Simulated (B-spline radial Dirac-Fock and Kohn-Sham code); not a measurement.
**X-ray scattering factor of Lr⁵⁸⁺**

System: Lr⁵⁸⁺, [Kr] 4d9.

The run's input, task.json:

```json
{"items": [{
  "Z": 103,
  "q": 58,
  "cfg": [[1, 0, 2], [2, 0, 2], [2, 1, 6], [3, 0, 2], [3, 1, 6], [3, 2, 10], [4, 0, 2], [4, 1, 6], [4, 2, 9]],
  "A": 266,
  "rrms": 5.9465,
  "do": ["scatter"],
  "s": [0.0, 0.05, 0.1, 0.15, 0.2, 0.25, 0.3, 0.35, 0.4, 0.45, 0.5, 0.6, 0.7, 0.8, 0.9, 1.0, 1.1, 1.2, 1.4, 1.6, 1.8, 2.0, 2.5, 3.0, 3.5, 4.0, 5.0, 6.0],
  "pz": [0, 0.1, 0.15, 0.21, 0.31, 0.45, 0.66, 0.97, 1.4, 2.1, 3.0, 4.4, 6.4, 9.4, 14.0, 20.0, 29.0, 43.0, 63.0, 91.0, 130.0],
  "hv_scatter": [5000, 8047.8, 10000, 20000, 30000, 50000, 100000, 500000]
}]}
```

Command: `python xray_run.py task.json out`

These are calculated numbers from a B-spline atomic structure program; the model is Dirac-Fock densities. f₀ is the Fourier transform of the spherical electron density, S the Waller-Hartree incoherent function, and s = sin θ/λ.

```csv
s (Å⁻¹),f₀,S
0,45.000,0.000
0.05,44.969,0.026
0.1,44.875,0.105
0.15,44.718,0.234
0.2,44.501,0.414
0.25,44.225,0.641
0.3,43.890,0.914
0.35,43.500,1.230
0.4,43.057,1.585
0.45,42.563,1.977
0.5,42.023,2.401
0.6,40.812,3.332
0.7,39.454,4.349
0.8,37.980,5.423
0.9,36.421,6.527
1,34.809,7.641
1.1,33.172,8.748
1.2,31.540,9.836
1.4,28.383,11.929
1.6,25.490,13.900
1.8,22.953,15.757
2,20.803,17.511
2.5,16.947,21.456
3,14.521,24.691
3.5,12.675,27.233
4,11.005,29.255
5,8.120,32.393
6,6.229,34.801
```

f₀ starts at the number of electrons, 45, and has fallen to half at s ≈ 1.84 Å⁻¹. The sum of ⟨r²⟩ over the electrons is 1.706 bohr².
